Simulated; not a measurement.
Consider the cleavage of the Si–Si bond: `[SiH3][SiH]1[CH2][SbH]1` + `[OH][AlH2]` → `[AlH2][O][SiH3]` + `[CH2]1[SiH2][SbH]1`.

Gas-phase electronic energies from the program, PBE0-D4/def2-TZVP geometries. CCSD(T)/CBS adds triple-zeta CCSD(T) − MP2 to the extrapolated MP2 energy (def2 sets, frozen cores). This one scheme is used for every species. DFT in def2-TZVPP. def2 core potentials past Kr. For Sb outer-core shells are correlated without core-valence functions, which leaves a few kJ/mol of doubt a bond.

```csv
species,BHLYP-D4 energy (Eh)
`[SiH3][SiH]1[CH2][SbH]1`,-861.48251
`[OH][AlH2]`,-319.50501
`[AlH2][O][SiH3]`,-610.25850
`[CH2]1[SiH2][SbH]1`,-570.76868
```

Task: Work out ΔE.

Result: ΔE = (-610.25850) + (-570.76868) − (-861.48251) − (-319.50501) = -0.03966 Eh = -104.1 kJ/mol. CCSD(T)/CBS gives -90.3 kJ/mol.

Largest T1 diagnostic among the species: 0.014.

In def2-TZVPP, CCSD(T) changes the Hartree–Fock value by +36.5 kJ/mol (the triples alone add +6.0 kJ/mol) and MP2 changes it by +33.5 kJ/mol. The D4 term adds +5.9 kJ/mol with B3LYP and +3.5 kJ/mol with PBE0; it sums over pairs of atoms, weighted by their polarisabilities, and B3LYP, whose exchange is more repulsive, gets the larger term. From PBE to PBE0 (25 % exact exchange), in def2-TZVPP and without D4, ΔE moves by −9.7 kJ/mol.

B3LYP here is the variant with VWN-RPA as its local correlation; programs differ in this.

Wall-clock times of runs on species here (5 to 11 atoms): PBE0-D4/def2-TZVPP single point (4 runs), 0.7 to 3.4 s each; BHLYP-D4/def2-TZVPP single point (4 runs), 0.75 to 3.3 s each; CCSD(T)/def2-TZVPP single point (4 runs), 2.9 s to 1.9 min each; PBE0-D4/def2-TZVP vibrational analysis (4 runs), 22 s to 2.5 min each. They ran on 2 to 4 threads of Intel Xeon 6975P-C (where recorded). Some hosts were shared, and the program was a development build.
